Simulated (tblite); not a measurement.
Method: GFN2-xTB as coded in tblite; computed harmonic values from a numerical Hessian at the method's own geometry, unscaled. Against measured fundamentals such values can be off by several per cent, at times by over 20. Modes of hydrogen on phosphorus, silicon and sulfur can be 10 to 20 % off. One conformer each. Thermal functions are those of the rigid rotor and harmonic oscillator, without mixing of conformers.

Question: Order these by their zero-point energy, highest first (kJ/mol).
A. `C1=C[SiH2][C@H]([C@H](F)[SiH2]1)CO`
B. `CC(C)(CS)[Si@H](F)CF`
C. `C/C=C1/CCNC1`
D. `C#C[C@@]1(F)CC[SiH2]C1`
E. `CC[Si@@H]1C=CC=C1F`
F. `C=C/C(=C/[SiH3])[Si@H](P)Cl`

Answer: B (419.7), C (415.2), A (375.2), E (340.0), D (332.4), F (302.5).

| SMILES | atoms | mass (u) | symmetry number | modes under 300 cm⁻¹ | ZPE (kJ/mol) | S translation (J/(mol K)) | S rotation | S vibration | S | Cp |
| --- | --- | --- | --- | --- | --- | --- | --- | --- | --- | --- |
| CC(C)(CS)[Si@H](F)CF | 21 | 170.04 | 1 | 12 | 419.7 | 172.9 | 126.7 | 170.8 | 470.4 | 198.3 |
| C/C=C1/CCNC1 | 18 | 97.09 | 1 | 5 | 415.2 | 165.9 | 114.7 | 74.7 | 355.3 | 122.8 |
| OC[C@@H]1[SiH2]C=C[SiH2][C@H]1F | 20 | 162.03 | 1 | 8 | 375.2 | 172.3 | 126.2 | 135.4 | 433.9 | 191.6 |
| CC[Si@@H]1C=CC=C1F | 17 | 128.05 | 1 | 6 | 340.0 | 169.4 | 121.1 | 106.3 | 396.8 | 151.3 |
| C#C[C@@]1(F)CC[SiH2]C1 | 17 | 128.05 | 1 | 4 | 332.4 | 169.4 | 119.9 | 95.3 | 384.6 | 155.0 |
| C=C/C(=C/[SiH3])[Si@H](P)Cl | 18 | 179.97 | 1 | 10 | 302.5 | 173.6 | 129.1 | 179.4 | 482.1 | 199.4 |

Entropies and Cp are for 298.15 K and 1 bar.

Cost: 6 timed runs behind this (GFN2-xTB harmonic vibrations; inputs of 17 to 21 atoms) took 0.6 to 1.8 s of wall time each (median 1.1 s), on one thread of various Arm Neoverse and Intel Xeon processors. The hosts were shared with other jobs.
